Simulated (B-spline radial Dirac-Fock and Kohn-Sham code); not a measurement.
# Fm: eigenvalues, ΔSCF and the reference

System: the free fermium atom in the configuration [Rn] 5f12 7s2.

The density-functional columns are spherical, spin-unpolarised Dirac-Kohn-Sham results without Breit or QED terms: −ε is minus the orbital energy of the initial state and ΔSCF the difference of two total energies, and "half-occupied" is minus the orbital energy with half an electron removed (Slater transition state). The reference in the last column comes from Dirac-Fock energy differences between relaxed states, corrected for Breit and QED terms. All numbers are from a radial finite-basis atomic code, in eV; a selection of levels is shown. For the 1s level of heavy atoms much of the gap between ΔSCF and the reference is the Breit and QED part, -991.4 eV here; for other levels the error of the functional can be larger.

```csv
level,LDA −ε,LDA ΔSCF,LDA half-occupied,PBE ΔSCF,PBE0 −ε,Dirac-Fock
1s,142035.6,142922.4,142924.0,143027.5,142360.6,141923.3
2s,27408.0,27578.6,27578.4,27595.7,27520.6,27588.5
2p1/2,26556.4,26784.6,26784.4,26793.8,26642.0,26645.1
2p3/2,20716.3,20881.4,20881.2,20884.3,20794.4,20870.4
3s,7096.0,7145.1,7145.0,7149.7,7149.3,7218.7
3p1/2,6695.5,6749.7,6749.6,6751.8,6740.0,6789.1
3p3/2,5320.9,5364.9,5364.8,5365.4,5360.4,5419.0
3d3/2,4686.2,4740.6,4740.4,4740.3,4718.6,4758.5
3d5/2,4421.8,4473.0,4472.8,4472.7,4454.0,4498.1
4s,1889.8,1909.7,1909.5,1911.7,1917.9,1962.6
4p1/2,1702.6,1722.7,1722.6,1723.7,1726.7,1763.1
4p3/2,1329.2,1346.6,1346.4,1347.3,1351.1,1388.2
4d3/2,1032.2,1050.0,1049.8,1050.0,1049.4,1075.4
4d5/2,965.9,983.0,982.8,983.0,982.6,1008.8
5s,433.6,442.8,442.6,442.4,444.1,461.1
5p1/2,355.9,364.8,364.7,364.2,364.5,377.4
5p3/2,258.6,266.6,266.5,266.7,267.6,282.2
5d3/2,144.5,152.1,152.0,152.0,150.5,158.2
5d5/2,130.1,137.6,137.5,137.5,136.0,143.9
5f,5.02,11.14,11.04,10.95,6.35,7.88
6s,59.72,65.61,65.53,65.28,62.92,68.16
6p1/2,36.64,42.22,42.15,41.85,38.68,41.16
6p3/2,21.96,26.99,26.93,26.71,23.61,25.91
7s,4.26,7.01,6.98,6.74,4.61,5.33
```

**Question.** Order the estimates of the K (1s) level by their distance from the Dirac-Fock value, nearest first.
A. PBE0 −ε
B. LDA −ε
C. PBE ΔSCF
D. LDA half-occupied
E. LDA ΔSCF

**Answer.** B (112.3 eV), A (437.3 eV), E (999.1 eV), D (1000.8 eV), C (1104.2 eV).

An eigenvalue near the reference for a deep level is a cancellation of errors: it lacks relaxation, carries self-interaction and omits Breit and QED terms.

For the outermost level NIST gives 6.5 ± 0.07 eV (semi-empirical); the differences from it are LDA −ε -2.24, LDA ΔSCF +0.51, LDA half-occupied +0.48, PBE ΔSCF +0.24, PBE0 −ε -1.89, Dirac-Fock -1.17 eV.

Values without a named source are computed, but for edge energies of neutral atoms, which are taken from tables.
